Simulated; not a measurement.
Results of a calculation; reference values are marked as such.
Pa+, configuration [Rn] 5f1 7s2 7p1 (not the ground configuration). Level of theory: non-relativistic Kohn-Sham, PBE, spin-unpolarised, spherical densities, point nucleus; relativity is left out, which matters for an element this heavy (a radial shooting solver on a logarithmic mesh with Libxc functionals).

Normalised radial functions P(r) = r R(r), r in bohr:

```
   r/bohr * 5d (the largest magnitude, 1.23, reaches the edge; | marks zero)
 0.002343                             *
 0.003253                             *
 0.004479                             *
 0.006169                             *
 0.008563                             *
  0.01179                             *
  0.01624                             |*
  0.02254                             |*
  0.03105                             |  *
  0.04275                             |    *
  0.05935                             |       *
  0.08174                             |         *
   0.1126                             |        *
   0.1563                             |*
   0.2152                   *         |
   0.2963              *              |
   0.4114                         *   |
   0.5665                             |               *
   0.7801                             |                          *
    1.074                             |                     *
    1.491                             |         *
    2.054                             | *
    2.828                             *
    3.926                             *
    5.407                             *
    7.446                             *
    10.34                             *
    14.24                             *
```

5d: eigenvalue -115.94 eV, 2 radial nodes at r = 0.162, 0.438 bohr, <r> = 0.897 bohr, 90 % of the charge inside 1.30 bohr.

The calculation behind this needed 0.12 s on one thread (processor not recorded).
